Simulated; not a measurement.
Values are calculated unless marked as measured or tabulated.
No67+, 35 electrons, occupied as [Ar] 3d10 4s2 4p5 (the NIST ground configuration). Code: a radial shooting solver on a logarithmic mesh with Libxc functionals. Model: scalar-relativistic Kohn-Sham, BLYP, spin-unpolarised, spherical densities, finite nucleus; Fermi nuclear charge, rms radius 5.9 fm (estimated from 0.836 A^(1/3) + 0.57 fm).

Radial electron density D(r) = 4 pi r^2 rho(r):

r (bohr),D(r) (e/bohr)
0.001598,64.43
0.002031,81.19
0.002562,99.11
0.003256,118.1
0.004107,134.9
0.005221,147.8
0.006584,153.2
0.00837,150.2
0.01056,141.2
0.01331,133.0
0.01692,135.3
0.02134,154.3
0.02713,184.7
0.03421,203.3
0.04349,191.4
0.05485,160.6
0.06973,149.7
0.08794,172.9
0.1118,179.8
0.141,130.9
0.1792,71.63
0.226,51.22
0.285,37.82
0.3624,14.71
0.457,2.479
0.5809,0.1342
0.7326,0.002345

D(r) has 3 maxima, at r = 0.00685, 0.0356, 0.103 bohr, and minima at 0.0145, 0.0659 bohr, inside which lie 1.81, 10.67 electrons.

Cost: the run behind this needed 0.1 s on one thread (processor not recorded).
